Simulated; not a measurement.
Kinetic energies: the exact non-interacting value of the Kohn-Sham orbitals and orbital-free approximations, as 100 (|E| - |E exact|)/|E exact|, negative where the magnitude is too small. Species: He [He]; K [Ar] 4s1; Pb67+ [Ne] 3s2 3p3; I2+ [Kr] 4d10 5s2 5p3. Calculated with a radial shooting solver on a logarithmic mesh with Libxc functionals: non-relativistic Kohn-Sham, r2SCAN, spin-polarised, spherical densities, point nucleus; meta-GGA in the generalised Kohn-Sham scheme. Every spin shell is full or empty, so the densities are truly spherical. Functionals are evaluated on that one density, not self-consistently.

| functional | He | K | Pb67+ | I2+ |
|---|---|---|---|---|
| exact (hartree) | 2.87260 | 599.263 | 14207.5 | 6917.08 |
| Thomas-Fermi | -10.95 | -6.96 | -6.61 | -5.20 |
| von Weizsacker | 0.00 | -42.45 | -50.34 | -59.20 |
| TF + vW | +89.05 | +50.59 | +43.05 | +35.60 |
| TF + vW/9 | +0.16 | -0.57 | -1.09 | -0.67 |
| TF + vW/5 | +9.05 | +4.55 | +3.32 | +2.96 |
| LC94 | -0.16 | +0.16 | -0.37 | +0.07 |
| APBEK | -0.23 | +0.28 | -0.30 | +0.12 |
| revAPBEK | +0.65 | +0.60 | -0.05 | +0.30 |
| Perdew 92 | +0.19 | -0.55 | -1.08 | -0.66 |
| Pearson | -4.63 | -1.38 | -1.66 | -0.90 |
| LKT | +59.20 | +28.57 | +23.52 | +18.79 |
| PG1 | +51.55 | +23.00 | +18.71 | +14.75 |
| DePristo-Kress | -0.02 | +0.08 | -0.47 | -0.10 |
| Ernzerhof | +3.46 | -0.02 | -0.60 | -0.40 |

Cost: 4 timed runs behind this needed 0.06 to 0.19 s of wall time each, on one thread (processor not recorded).
